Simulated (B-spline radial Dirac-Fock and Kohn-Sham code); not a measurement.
Form factor and incoherent scattering function of Ce²⁺

System: the Ce²⁺ ion in the configuration [Xe] 4f2, inside a Watson sphere of charge -2 and radius 2.4 Å (a model of the Madelung potential; inside it an electron's potential energy is raised by 12.0 eV).

These are calculated numbers from a B-spline atomic structure program; the model is Dirac-Fock densities. f₀ is the Fourier transform of the spherical electron density, S the Waller-Hartree incoherent function, and s = sin θ/λ. The electron scattering factor follows from the Mott-Bethe formula f_e = 0.023934 Å⁻¹·(Z − f₀)/s².

```csv
s (Å⁻¹),f₀,S,f_e (Å)
0,56.000,0.000,–
0.05,55.220,0.838,26.610
0.1,53.075,2.936,11.788
0.15,50.039,5.501,8.468
0.2,46.654,8.036,6.789
0.25,43.333,10.420,5.617
0.3,40.300,12.638,4.707
0.35,37.615,14.652,3.983
0.4,35.245,16.438,3.404
0.45,33.127,18.018,2.940
0.5,31.200,19.448,2.566
0.6,27.780,22.050,2.009
0.7,24.856,24.464,1.619
0.8,22.417,26.731,1.331
0.9,20.439,28.844,1.110
1,18.855,30.786,0.937
1.1,17.569,32.537,0.800
1.2,16.485,34.090,0.690
1.4,14.629,36.654,0.530
1.6,12.930,38.673,0.421
1.8,11.319,40.349,0.345
2,9.851,41.797,0.288
2.5,7.134,44.729,0.195
3,5.682,46.938,0.139
3.5,4.905,48.637,0.104
4,4.350,49.969,0.080
5,3.348,51.859,0.052
6,2.504,53.033,0.037
```

f₀ starts at the number of electrons, 56, and has fallen to half at s ≈ 0.59 Å⁻¹. The sum of ⟨r²⟩ over the electrons is 43.25 bohr². For an ion f_e diverges as s goes to zero, because of the net charge.
